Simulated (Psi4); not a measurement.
BO, charge +1, singlet, at a GFN2-xTB geometry (a state made from the parent by changing its charge); REVPBE/def2-TZVP in Psi4.

Psi4 was given this input:
```
memory 2 GB

molecule mol {
1 1
  B    -0.000000   -0.000000   -0.704565
  O     0.000000    0.000000    0.440353
}

set basis def2-tzvp
set reference rks

energy('revpbe')
print_variables()
```

The log (banner, timings and long lists left out):

```
   => Loading Basis Set <=

    Name: DEF2-TZVP
    Role: ORBITAL
    Keyword: BASIS

         ---------------------------------------------------------
                                   SCF
               by Justin Turney, Rob Parrish, Andy Simmonett
                          and Daniel G. A. Smith
                              RKS Reference
         ---------------------------------------------------------

  ==> Geometry <==

    Molecular point group: c2v
    Full point group: C_inf_v

    Geometry (in Angstrom), charge = 1, multiplicity = 1:

       Center              X                  Y                   Z               Mass
    ------------   -----------------  -----------------  -----------------  -----------------
         B            0.000000000000     0.000000000000    -0.678148292017    11.009305360000
         O            0.000000000000     0.000000000000     0.466769707983    15.994914619570

  Running in c2v symmetry.

  Rotational constants: A = ************  B =      1.97214  C =      1.97214 [cm^-1]
  Rotational constants: A = ************  B =  59123.24005  C =  59123.24005 [MHz]
  Nuclear repulsion =   18.487864132453154

  Charge       = 1
  Multiplicity = 1
  Electrons    = 12
  Nalpha       = 6
  Nbeta        = 6

  ==> Algorithm <==

  SCF Algorithm Type is DF.
  DIIS enabled.
  MOM disabled.
  Fractional occupation disabled.
  Guess Type is SAD.
  Energy threshold   = 1.00e-06
  Density threshold  = 1.00e-06
  Integral threshold = 1.00e-12

  ==> Primary Basis <==

  Basis Set: DEF2-TZVP
    Blend: DEF2-TZVP
    Number of shells: 22
    Number of basis functions: 62
    Number of Cartesian functions: 72
    Spherical Harmonics?: true
    Max angular momentum: 3

  ==> DFT Potential <==

   => LibXC <=

    Version 7.1.2
    S. Lehtola, C. Steigemann, M. J. T. Oliveira, and M. A. L. Marques,  SoftwareX 7, 1–5 (2018) (10.1016/j.softx.2017.11.002)

   => Composite Functional: REVPBE <=

    revPBE GGA Exchange-Correlation Functional

    Y. Zhang and W. Yang, Phys. Rev. Lett. 80, 890, 1998

    Deriv               =              1
    GGA                 =           TRUE
    Meta                =          FALSE

    Exchange Hybrid     =          FALSE
    MP2 Hybrid          =          FALSE

   => Exchange Functionals <=

    1.0000   XC_GGA_X_PBE_R

   => Correlation Functionals <=

    1.0000     XC_GGA_C_PBE

   => LibXC Density Thresholds  <==

    XC_GGA_C_PBE:  1.00E-12
    XC_GGA_X_PBE_R:  1.00E-15

[...]
   @DF-RKS iter   5:   -99.55475892385995    1.80750e-03   2.42252e-03 ADIIS/DIIS
   @DF-RKS iter   6:   -99.55780323562010   -3.04431e-03   3.21928e-04 ADIIS/DIIS
   @DF-RKS iter   7:   -99.55785926135565   -5.60257e-05   2.63730e-05 DIIS
   @DF-RKS iter   8:   -99.55785960653304   -3.45177e-07   1.03127e-05 DIIS
   @DF-RKS iter   9:   -99.55785966080691   -5.42739e-08   9.85868e-07 DIIS
  Energy and wave function converged.

  ==> Post-Iterations <==

   Electrons on quadrature grid:
      Ntotal   =   11.9999994050 ; deviation = -5.950e-07

    Orbital Energies [Eh]
    ---------------------

    Doubly Occupied:

[...]
    Virtual:

[...]
    Final Occupation by Irrep:
             A1    A2    B1    B2
    DOCC [     4,    0,    1,    1 ]
    NA   [     4,    0,    1,    1 ]
    NB   [     4,    0,    1,    1 ]

  @DF-RKS Final Energy:   -99.55785966080691

   => Energetics <=

    Nuclear Repulsion Energy =             18.4878641324531543
    One-Electron Energy =                -168.0296807316980221
    Two-Electron Energy =                  62.2651233330301821
    DFT Exchange-Correlation Energy =     -12.2811663945922209
    Empirical Dispersion Energy =           0.0000000000000000
    VV10 Nonlocal Energy =                  0.0000000000000000
    Total Energy =                        -99.5578596608069120

Computation Completed

Properties will be evaluated at   0.000000,   0.000000,   0.000000 [a0]

Properties computed using the SCF density matrix

 Multipole Moments:

 ------------------------------------------------------------------------------------
     Multipole            Electronic (a.u.)      Nuclear  (a.u.)        Total (a.u.)
 ------------------------------------------------------------------------------------

 L = 1.  Multiply by 2.5417464519 to convert [e a0] to [Debye]
 Dipole X            :          0.0000000            0.0000000            0.0000000
 Dipole Y            :          0.0000000            0.0000000            0.0000000
 Dipole Z            :         -2.7842679            0.6489626           -2.1353053
 Magnitude           :                                                    2.1353053

 ------------------------------------------------------------------------------------

  Variable Map:
  ----------------------------------------------------------------------------
[...]
  Array Variable Map:
  ----------------------------------------------------------------------------
[...]
[...]
```
